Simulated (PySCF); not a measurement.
Compound: trans-[Co(en)2Cl2]+, C₄H₁₆Cl₂CoN₄ (charge +1 and singlet state).
Structure used (PBE0-D3(BJ)/def2-SVP), in Å, numbered top down from 1:
```xyz
27
C4H16Cl2CoN4 angstrom
Cl     1.6735    2.5364   -1.8537
Co     1.6792    0.9672   -0.2757
Cl     1.6862   -0.5999    1.3014
N      3.2408    1.8081    0.5593
C      4.4334    1.4985   -0.2502
C      4.3001    0.0643   -0.7058
N      2.9696   -0.0700   -1.3262
N      0.1160    0.1152   -1.0979
C     -1.0773    0.9243   -0.7932
C     -0.9402    1.3918    0.6370
N      0.3881    2.0191    0.7602
H      3.3225    1.3999    1.4952
H      3.1340    2.8197    0.6498
H      5.3643    1.6604    0.3141
H      4.4271    2.1801   -1.1136
H      4.3293   -0.6189    0.1557
H      5.1058   -0.2172   -1.4007
H      2.7136   -1.0562   -1.3950
H      2.9660    0.3380   -2.2657
H      0.0425   -0.8122   -0.6691
H      0.2162    0.0027   -2.1078
H     -1.0747    1.7822   -1.4816
H     -2.0076    0.3568   -0.9479
H     -0.9620    0.5355    1.3271
H     -1.7478    2.0851    0.9170
H      0.6482    2.0990    1.7445
H      0.3855    2.9549    0.3434
```

Computed, not measured: PySCF 2.14.0, PBE0-D3(BJ)/def2-SVP geometry optimisation, gas phase.

Question: Which atoms are bound to Co2, and at what distances?

Answer: 6 atoms: N4 1.960 Å, N7 1.961 Å, N8 1.961 Å, N11 1.961 Å, Cl3 2.223 Å, Cl1 2.225 Å. The nearest atom not counted as bound is H20, at 2.45 Å (others tie with it).

Question: List the angles at Co2.

Answer: 
```
      angle  degrees  distance of the outer atoms (Å)
Cl1–Co2–Cl3    180.0                             4.45
  N4–Co2–N8    179.5                             3.92
 N7–Co2–N11    179.4                             3.92
  N7–Co2–N8     94.0                             2.87
 N4–Co2–N11     94.0                             2.87
 Cl1–Co2–N8     90.4                             2.98
Cl3–Co2–N11     90.3                             2.97
 Cl3–Co2–N7     90.3                             2.97
 Cl1–Co2–N4     90.1                             2.97
 Cl3–Co2–N4     89.9                             2.96
 Cl1–Co2–N7     89.7                             2.96
Cl1–Co2–N11     89.7                             2.96
 Cl3–Co2–N8     89.6                             2.96
  N4–Co2–N7     86.0                             2.68
 N8–Co2–N11     86.0                             2.67
```

Question: What is the shape at Co2?

Answer: Octahedral: the three widest angles are 180.0°, 179.5° and 179.4°, the others run from 86.0° to 94.0°. Differences among atoms that D2 makes equivalent are scatter left by the optimiser.

Question: What are the other bond lengths?

Answer: N4–C5 and 3 like bonds 1.474 Å; C5–C6, C9–C10 1.511 Å. (A selection.)

Question: Give some angles away from the centre.

Answer: Co2–N4–C5 108.7°, N4–C5–C6 107.1°.

Question: What are the rotational constants (commonest isotopes, rigid rotor)?

Answer: A = 963.1, B = 700.8, C = 545.1 MHz: an asymmetric top.

Point group: D2 (tolerance 0.08 Å). Charge +1, singlet. No frequency check.

Run time: the PBE0-D3(BJ)/def2-SVP geometry optimisation behind this (27 atoms in its input) took 10 min of wall time on 2 threads of Intel Xeon Platinum 8259CL, with a peak memory of 2.1 GiB. The host was shared, so the time is rough.
